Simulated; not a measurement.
Species: Cm3+. Configuration: [Rn] 5f4 7s1 7p2 (not the ground configuration). All-electron calculation, Dirac Kohn-Sham, PBE, spin-unpolarised, spherical densities, point nucleus; open shells fill j = l - 1/2 first. Program: a radial shooting solver on a logarithmic mesh with Libxc functionals.

Radial electron density D(r) = 4 pi r^2 rho(r):

| r (bohr) | D(r) (e/bohr) |
|---|---|
| 0.001345 | 42.22 |
| 0.001853 | 60.38 |
| 0.002531 | 82.59 |
| 0.003485 | 108.4 |
| 0.004761 | 132.5 |
| 0.006505 | 149.2 |
| 0.008958 | 152.1 |
| 0.01224 | 142.0 |
| 0.01685 | 133.0 |
| 0.02302 | 145.7 |
| 0.03171 | 177.2 |
| 0.04332 | 185.9 |
| 0.05918 | 159.6 |
| 0.0815 | 159.8 |
| 0.1113 | 184.3 |
| 0.1533 | 142.7 |
| 0.2095 | 118.2 |
| 0.2885 | 133.7 |
| 0.3941 | 80.58 |
| 0.5384 | 47.18 |
| 0.7414 | 37.80 |
| 1.013 | 21.35 |
| 1.395 | 11.71 |
| 1.906 | 4.632 |
| 2.624 | 2.018 |
| 3.585 | 1.014 |
| 4.898 | 0.1832 |
| 6.745 | 0.007185 |

D(r) has 4 maxima, at r = 0.00807, 0.0397, 0.110, 0.273 bohr, and minima at 0.0170, 0.0694, 0.195 bohr, inside which lie 2.10, 10.82, 30.15 electrons.

The run behind this needed 0.21 s on one thread (processor not recorded).
